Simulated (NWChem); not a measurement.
```tsv
	SMILES	formula	geometry optimised at
A	NB(F)/C=C\F	C2H4BF2N	B3LYP/6-31G* (spherical d)
B	C=C(F)B(F)N	C2H4BF2N	B3LYP/6-31G* (spherical d)
C	Oc1ccsc1F	C4H3FOS	PBE0/def2-SVP
D	FB(/C=N/C)F	C2H4BF2N	B3LYP/6-31G* (spherical d)
```

### Question
Rank by dipole moment, lowest first, as NWChem gives it at PBE0/def2-SVP. Flexible species stand in one conformer each, which need not be the lowest.

### Answer
C (0.30 D), A (1.38 D), D (2.62 D), B (3.74 D)
